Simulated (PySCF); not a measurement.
Computed geometry: GFN2-xTB, gas phase. One conformer each, none proved a minimum here. Atom numbers follow the mapped SMILES.

Question: Rank these C–O bonds from shortest to longest.
A. C3–O4 in `[O:1]=[C:2]1[CH2:3][O:4][C@H:5]1[C:6]([F:7])=[C:8]([F:9])[F:10]` with O4–C5–C6–F7 -132°
B. C8–O9 in `[F:1][C:2]([F:3])=[C:4]([F:5])[c:6]1[cH:7][c:8]2[o:9][cH:10][cH:11][c:12]2[s:13]1` with C2–C4–C6–C7 180°
C. C2–O3 in `[CH3:1][CH2:2][O:3][CH:4]1[CH2:5][CH2:6]1` with C1–C2–O3–C4 -70°, C2–O3–C4–C5 166°
D. C4–O6 in `[CH3:1][CH2:2][CH2:3][C@@H:4]1[CH2:5][O:6]1` with C1–C2–C3–C4 66°, C2–C3–C4–C5 -97°

Answer: B (1.343 Å), D (1.398 Å), C (1.412 Å), A (1.433 Å).

- 1.343 Å: aromatic, ring-fusion aromatic carbon to furan-type oxygen, in a 5-membered ring
- 1.398 Å: drawn single, sp3 carbon bound to oxygen to epoxide oxygen, in a 3-membered ring
- 1.412 Å: drawn single, sp3 carbon bound to oxygen to ether oxygen
- 1.433 Å: drawn single, sp3 carbon bound to oxygen to cyclic ether oxygen, in a 4-membered ring

Question: Order these C–C–O angles, narrowest first.
A. C7–C8–O9 in `[F:1][C:2]([F:3])=[C:4]([F:5])[c:6]1[cH:7][c:8]2[o:9][cH:10][cH:11][c:12]2[s:13]1` with C2–C4–C6–C7 180°
B. C1–C2–O3 in `[CH3:1][CH2:2][O:3][CH:4]1[CH2:5][CH2:6]1` with C1–C2–O3–C4 -70°, C2–O3–C4–C5 166°
C. C5–C4–O6 in `[CH3:1][CH2:2][CH2:3][C@@H:4]1[CH2:5][O:6]1` with C1–C2–C3–C4 66°, C2–C3–C4–C5 -97°
D. O3–C2–C4 in `[CH3:1][C@H:2]([OH:3])[CH:4]1[CH2:5][CH2:6]1` with C1–C2–O3–H -64°, C1–C2–C4–C5 -161°
E. C2–C3–O4 in `[O:1]=[C:2]1[CH2:3][O:4][C@H:5]1[C:6]([F:7])=[C:8]([F:9])[F:10]` with O4–C5–C6–F7 -132°

Answer: C (58.4°), E (90.2°), D (111.6°), B (113.9°), A (135.5°).

Time and hardware: 5 timed runs behind this (inputs of 13 to 16 atoms) needed 14 to 62 s of wall time each (median 57 s), on one thread of Arm Neoverse V2 (where recorded). Some hosts were shared with other jobs.
